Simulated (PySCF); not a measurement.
## How methods differ on the excitation energy of Rn²⁺

Rn²⁺ [Xe] 4f14 5d10 6s2 6p4 (3P) → Rn²⁺ [Xe] 4f14 5d10 6s2 6p3 7s1 (5S), as a difference of total energies. Calculation: PySCF 2.14, in x2c-TZVPPall with one added diffuse shell each of s, p, d, f type (12s8p7d4f, 99 functions); scalar relativity by spin-free X2C-1e. Correlated levels: valence and next inner shell: [Kr] 4d10 4f14 frozen. The calculations carry no spin-orbit coupling.

| method | excitation energy (eV) |
| --- | --- |
| UHF | 12.250 |
| MP2 (valence and next inner shell) | 12.377 |
| SCS-MP2 (valence and next inner shell) | 12.576 |
| CCSD (valence and next inner shell) | 12.542 |
| CCSD(T) (valence and next inner shell) | 12.542 |

**Question.** How much does correlation contribute at CCSD(T) (valence and next inner shell)?

**Answer.** 12.542 − (12.250) = 0.292 eV, measured against UHF.

Spin-orbit coupling is strong in these open shells (close to jj coupling). The scalar numbers leave it out and a first-order estimate fails, so it can dominate the gap to the real levels.

The promoted electron is Rydberg-like, and one or two diffuse shells describe it only roughly, which tends to raise the upper state.
